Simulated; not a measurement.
All-electron atom: Db I in [Rn] 5f13.5 6d3 7s2 7p0.5 (fractional occupations, a model configuration). All-electron calculation, scalar-relativistic Kohn-Sham, PBE, spin-polarised, spherical densities, finite nucleus; open shells are filled with parallel spins first (spin-orbit coupling, left out, can overturn this in heavy ions); Fermi nuclear charge, rms radius 5.96 fm (estimated from 0.836 A^(1/3) + 0.57 fm). Program: a radial shooting solver on a logarithmic mesh with Libxc functionals.

Normalised radial functions P(r) = r R(r), r in bohr:

```
   r/bohr * 7s up, o 6d down (the largest magnitude, 0.695, reaches the edge; | marks zero, & curves that meet)
0.0004769                             o*
 0.000662                             o*
0.0009264                             o*
 0.001286                             o *
   0.0018                             o *
 0.002498                             o *
 0.003468                             o *
 0.004853                             o *
 0.006736                             o *
 0.009427                             o*
  0.01309                             &
  0.01817                           * |o
  0.02542                          *  | o
  0.03529                          *  |  o
  0.04938                             *    o
  0.06855                             |  *  o
  0.09516                             |   *o
   0.1332                            o*
   0.1848                      o*     |
   0.2587                      o   *  |
   0.3591                             |  o   *
   0.4985                             |     *     o
   0.6975                     *       |      o
   0.9683                 *  o        |
    1.355     o                       | *
    1.881  o                          |                   *
    2.611       o                     |                         *
    3.654               o             |                  *
    5.072                      o      |        *
    7.098                           o | *
    9.853                            o*
    13.68                             &
```

7s up: eigenvalue -7.953 eV, 6 radial nodes at r = 0.0118, 0.0505, 0.131, 0.283, 0.584, 1.32 bohr, <r> = 2.98 bohr, 90 % of the charge inside 4.36 bohr. 6d down (empty): eigenvalue -3.355 eV, 3 radial nodes at r = 0.129, 0.334, 0.815 bohr, <r> = 2.42 bohr, 90 % of the charge inside 3.87 bohr.

Time and hardware: the run behind this took 0.29 s (wall time) on one thread (processor not recorded).
